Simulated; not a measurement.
A set of 12 reactions (ligand exchange), with CCSD(T)/CBS values in kJ/mol:

```tsv
reaction	ΔE
`C#C[Si](C)(F)F` + HCl → `C#C[Si](C)(F)Cl` + H–F	47.8
`F[SiH2]O[SiH2]F` + `N[SiH2]S` → `N[SiH2]S[SiH2]F` + `O[SiH2]F`	51.7
`OB(S)O[SiH3]` + CH₃OH → `COB(S)O[SiH3]` + H₂O	-12.9
`C[O][Mo](=[O])([F])=[S]` + NH₃ → `[NH2][Mo](=[O])([F])=[S]` + CH₃OH	34.7
`N#C[SiH2][SiH2]Cl` + CH₃OH → `CO[SiH2][SiH2]Cl` + `C#N`	-45.1
`OCO[SiH2][SiH3]` + H₂Se → `[SiH3][SiH2][SeH]` + `OCO`	3.1
`C#CN(C)[SiH3]` + `O[SiH](Cl)Cl` → `[SiH3]O[SiH](Cl)Cl` + `C#CNC`	-54.5
`C[CH](F)[InH][F]` + `CNC` → `C[N](C)[InH][F]` + `CCF`	-56.6
`F[CH2][AlH][GaH2]` + CH₃OH → `C[O][AlH][CH2]F` + `[GaH3]`	-110.2
`O[SiH2]C[SiH2]F` + `[SiH3]N[SiH3]` → `F[SiH2]N([SiH3])[SiH3]` + `C[SiH2]O`	-69.8
`CC1=CC(C)=[O+][B-](C)(C)O1` + H–F → `CC1=CC(C)=[O+][B-](C)(F)O1` + CH₄	-150.4
`[SiH3][N]([SiH3])[AlH][SH]` + H–F → `[F][AlH][SH]` + `[SiH3]N[SiH3]`	-78.8
```

Isolated molecules relaxed with PBE0-D4/def2-TZVP; ΔE leaves out vibrations. CBS: MP2 limit from def2 TZ/QZ plus the TZ coupled-cluster correction, frozen cores. This one scheme is used for every species. DFT in def2-TZVPP. def2 core potentials past Kr. For Ga, In, Mo, Se outer-core shells are correlated without core-valence functions, which leaves a few kJ/mol of doubt a bond. Scalar relativity is left out up to krypton. Each species was taken in one conformer, which may not be the lowest.

Give the mean, mean absolute and largest difference (level minus CCSD(T)/CBS, kJ/mol) for: PBE-D4, PBE0-D4, ωB97M-V, B2PLYP, PBE, r2SCAN, PBE0, HF/def2-TZVPP, CCSD/def2-TZVPP, CCSD(T)/def2-TZVPP, HF/def2-QZVPP, SCS-MP2/def2-QZVPP, MP2/CBS(def2), CCSD/CBS(def2). (Estimate.)

The program gave:
```csv
level,mean,mean absolute,largest
PBE-D4,2.1,8.1,-19.1
PBE0-D4,1.2,6.2,-12.1
ωB97M-V,-0.5,3.9,-10.1
B2PLYP,-0.8,6.3,-16.0
PBE,1.9,9.6,-16.0
r2SCAN,-0.4,5.6,-17.8
PBE0,1.0,7.8,12.9
HF/def2-TZVPP,-3.1,15.1,-37.8
CCSD/def2-TZVPP,0.3,4.1,-8.1
CCSD(T)/def2-TZVPP,0.7,2.0,4.5
HF/def2-QZVPP,-3.1,15.9,-37.1
SCS-MP2/def2-QZVPP,-1.1,3.5,-11.9
MP2/CBS(def2),-1.5,4.0,-9.4
CCSD/CBS(def2),-0.4,2.6,-5.5
```

The largest T1 diagnostic in the set is 0.025, for `[NH2][Mo](=[O])([F])=[S]` (customary mark 0.02).

CCSD(T)/CBS is a level of theory with its own doubt, and the functionals carry their triple-zeta basis error, so these figures describe this set and don't rank the functionals.

Wall-clock times of runs on species here (2 to 23 atoms): PBE-D4/def2-TZVPP single point (42 runs), 0.2 to 4.3 s each on 2 to 4 threads, plus one NVIDIA H100 GPU for 3 of the runs; wB97M-V/def2-TZVPP single point (42 runs), 0.55 to 18 s each on 2 to 4 threads, plus one NVIDIA H100 GPU for 3 of the runs; MP2/def2-QZVPP single point (28 runs), 6 to 37 s each on 2 to 4 threads, plus one NVIDIA H100 GPU for 3 of the runs; PBE0-D4/def2-TZVP vibrational analysis (34 runs), 0.8 s to 3.8 min each on 2 to 4 threads. They ran on various AMD EPYC, Arm Neoverse and Intel Xeon processors (where recorded). Some hosts and some GPUs were shared with other jobs. The program was a development build.
